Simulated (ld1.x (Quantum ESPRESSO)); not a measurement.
Building the TM potential for Cf (LDA (PZ), scalar-relativistic).

| Item | Value |
| --- | --- |
| Element | Cf (Z = 98) |
| Generator | ld1.x (Quantum ESPRESSO) 7.5 |
| Type | norm-conserving Troullier–Martins (Kleinman–Bylander form) |
| Functional | LDA (PZ) |
| Relativity | scalar-relativistic |
| Frozen core | [Xe] 4f14 5d10 |
| Valence charge | 20 |
| Reference configuration | 5f10 6s2 6p6 6d0 7s1 7p0 (charge +1) |
| Partial waves | 6p (bound): rc 2.50 bohr; 6d (bound, empty): rc 2.20 bohr; 5f (bound): rc 1.40 bohr; 6s (bound): rc 1.60 bohr |
| Local potential | the s channel |
| Core correction | none |

Occupied shells without a wave of their own: 7s. They enter only through the test configuration that unscreens the potential.

All-electron outer shells of the reference configuration (LDA (PZ), scalar-relativistic, ld1.x):

| shell | level (eV) | outermost node (bohr) | outermost maximum (bohr) |
| --- | --- | --- | --- |
| 5p | -268.85 | 0.37 | 0.63 |
| 5d | -133.15 | 0.39 | 0.71 |
| 6s | -63.32 | 0.69 | 1.18 |
| 6p | -31.08 | 0.79 | 1.44 |
| 5f | -10.92 | 0.38 | 0.87 |
| 7s | -9.67 | 1.55 | 3.09 |
| 6d | -6.74 | 0.94 | 2.26 |
| 7p | -5.25 | 2.01 | 4.27 |

Does the generator finish with these settings?

Yes, a potential is produced.

Estimate the cutoffs (Ry, on a coarse ladder) from which the occupation-weighted sum of valence levels, in a spherical-Bessel basis at the reference potential, stays within 10 and 1 mRy of its value at 400 Ry.

140 Ry and 200 Ry.

What does a ghost test show?

No extra level below or beside the all-electron valence levels (p, d, f, s tested).

Which valence shell sets the plane-wave cutoff?

5f: its level needs 140 Ry to come within 1 mRy, against 100 Ry for 6s.

Tests: 5f10 6s2 6p6 6d0 7s2 7p0; 5f10 6s2 6p6 6d0 7s0 7p0; 5f9 6s2 6p6 6d0 7s0 7p0; 5f10 6s2 6p6 6d0 7s0 7p1; 5f9 6s2 6p6 6d1 7s2 7p0; 5f10 6s1 6p6 6d0 7s2 7p0; 5f10 6s2 6p6 6d0 7s1.5 7p0. Which has the largest error in its energy relative to the reference configuration, and how large is it?

5f9 6s2 6p6 6d0 7s0 7p0, with -354 meV (all-electron minus pseudo) on +38.34 eV.

The calculation behind this took 3.2 s of wall time on one thread (processor not recorded).
